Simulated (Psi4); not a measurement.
F6Ga2, singlet, at a GFN2-xTB geometry (such geometries of metal compounds can be far from the true shape). Base run: B3LYP/STO-3G run with Psi4.

The Psi4 input:
```
memory 2 GB

molecule mol {
0 1
Ga    1.493441   -0.012193    0.004877
Ga   -1.493441    0.012193   -0.004877
F     0.009976    1.223662    0.004357
F     2.246525   -0.023817    1.544930
F     2.256656   -0.012949   -1.530225
F    -0.009976   -1.223662   -0.004357
F    -2.256656    0.012949    1.530225
F    -2.246525    0.023817   -1.544930
}

set {
  basis sto-3g
  reference rks
}

energy('b3lyp')
print_variables()
```

Each row names what was changed in the base input (with any setting that the change needs).

```
change                                            ΔE vs base (mEh)  point group used  SCF cycles
------------------------------------------------  ----------------  ----------------  ----------
base                                                         0.000                ci          12
jitter_ang = 0.002                                           0.549                c1          13
molecule keys = symmetry c1                                  0.000                c1          11
molecule keys = symmetry c1, no_reorient, no_com             0.000                c1          11
molecule keys = no_reorient                                  0.000                ci          12
```
